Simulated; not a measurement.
`NC/N=C/S` + SiH₄ → `NC/N=C/[SiH3]` + H₂S  (formal exchange of groups at a C–S bond)

Isolated molecules relaxed with PBE0-D4/def2-TZVP; ΔE leaves out vibrations. CBS: MP2 limit from def2 TZ/QZ plus the TZ coupled-cluster correction, frozen cores. This one scheme is used for every species. Double bonds are as drawn, so ΔE can hold a change between cis and trans. Functionals use def2-TZVPP. B3LYP here is the variant with VWN-RPA as its local correlation; programs differ in this. One conformer a species, not always the lowest.

| level | ΔE (kJ/mol) | difference from CCSD(T)/CBS |
| --- | --- | --- |
| PBE-D4 | 10.7 | 15.0 |
| r2SCAN-D4 | 9.0 | 13.3 |
| PBE0-D4 | 5.7 | 10.0 |
| B3LYP-D4 | 3.8 | 8.1 |
| ωB97X-V | 0.9 | 5.2 |
| ωB97M-V | -1.0 | 3.3 |
| B2PLYP | 3.0 | 7.3 |
| PBE | 11.1 | 15.4 |
| r2SCAN | 9.2 | 13.5 |
| PBE0 | 6.2 | 10.5 |
| B3LYP | 4.3 | 8.6 |
| HF/def2-TZVPP | -5.5 | -1.2 |
| MP2/def2-TZVPP | 1.9 | 6.2 |
| SCS-MP2/def2-TZVPP | -0.3 | 4.0 |
| CCSD/def2-TZVPP | -5.5 | -1.2 |
| CCSD(T)/def2-TZVPP | -2.8 | 1.5 |
| HF/def2-QZVPP | -6.2 | -1.9 |
| MP2/def2-QZVPP | 0.9 | 5.2 |
| SCS-MP2/def2-QZVPP | -1.5 | 2.8 |
| HF/CBS(def2) | -6.3 | -2.0 |
| MP2/CBS(def2) | 0.5 | 4.8 |
| CCSD/CBS(def2) | -7.0 | -2.7 |
| CCSD(T)/CBS | -4.3 | 0 |

Largest T1 diagnostic among the species: 0.012.

From PBE to PBE0 (25 % exact exchange), in def2-TZVPP and without D4, ΔE moves by −5.0 kJ/mol.

CCSD(T)/CBS has its own doubt, a few kJ/mol and more with outer-core shells, so smaller differences from it don't rank the levels.

Wall-clock times of runs on species here (3 to 13 atoms): PBE-D4/def2-TZVPP single point (4 runs), 0.2 to 2.8 s each; r2SCAN-D4/def2-TZVPP single point (4 runs), 0.45 to 5 s each; PBE0-D4/def2-TZVP vibrational analysis (3 runs), 2.9 s to 2.1 min each; CCSD(T)/def2-TZVPP single point (4 runs), 0.3 s to 3.6 min each. They ran on 2 to 4 threads of Arm Neoverse V1 or Arm Neoverse V2 (where recorded). Some hosts were shared, and the program was a development build.
